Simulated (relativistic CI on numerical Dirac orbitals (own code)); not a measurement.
**One change at a time: Bh²³⁺**

Base calculation: Dirac-Coulomb-Breit CI, separate exchange-only KLI orbitals for each configuration, QED by a radiative potential, unscaled Slater integrals.

CI space (outside the closed core [Xe] 4f14 5d10): 5f⁴6s², 5f⁶, 5f⁵6s, 5f⁴6s6p, 5f³6s²6p, 5f⁵6p, 5f³6s6p², 5f³6s²5g, 5f³6s²6d, 5f²6s²6p6d, 5f³6s²7s, 5f³6s²7d, 5f³6s²8s, 5f²6s²6p², 5f²6s6p³, 5f6s²6p³, 5f6s²5g6p², 5f6s²6p²6d, 5f6s²6p²7s. Double excitations out of closed p, d and f shells are left out; levels of such configurations are missing from the list, as are those of other unlisted configurations, and high levels can miss mixing partners.

Variants: (1) P86 correlation estimate; (2) only the first configuration. Shifts of the energy above 5f⁴6s² ⁵I4, in cm⁻¹, for the lowest level and the first level of each name with at least 55 % of one term (blank where a level changes its place among those of its configuration and J or its character, or is not in the variant):

| Level | Base | Δ(1) | Δ(2) |
| --- | --- | --- | --- |
| 5f⁴6s² ⁵I4 | 0.0 | 0.0 | 0.0 |
| 5f⁴6s² ⁵I5 | 31444.4 | -7.9 | -364.7 |
| 5f⁴6s² ⁵F1 | 47724.7 | +12.1 | +464.5 |
| 5f⁴6s² ⁵D1 | 88987.0 | -34.9 | +776.2 |
| 5f⁴6s² ³P1 | 99895.1 | +3.5 | +250.7 |
| 5f⁴6s² ³M9 | 105000.5 | -10.6 | -165.3 |
| 5f⁴6s² ³L8 | 105372.6 | -4.8 | -59.6 |
| 5f⁴6s² ³I6 | 110392.3 | -2.1 | +227.8 |
| 5f⁵6s ⁷H°4 | 115996.1 | -4538.8 |  |
| 5f⁴6s² ³M10 | 122701.7 | -22.8 | -415.6 |
| 5f⁵6s ⁷F°0 | 123248.3 | -4534.8 |  |
| 5f⁵6s ⁷H°5 | 129641.6 | -4541.5 |  |

At this charge transitions that keep the count of f electrons are usually good to a few per cent. Terms inside the open d or f shell come out 10 to 20 % too wide with unscaled integrals. Levels that differ in their count of f electrons can be misplaced by several ten thousand cm⁻¹, since the correlation energy of f electrons is missing or only estimated; rates across such gaps can be off by orders of magnitude.

Ionisation energy from one configuration of each of the two ions, the ground ones as tabulated or assumed: base 556.194 eV; P86 correlation estimate 558.207 eV.

LS names give the leading component of a level, which can be under half, so a name can repeat, a term be missing and a line seem to break the LS rules.

Time and hardware: 3 timed runs behind this needed 0.16 to 11 s of wall time each, on one thread of Arm Neoverse V2. The hosts were shared with other jobs, which can slow a run.
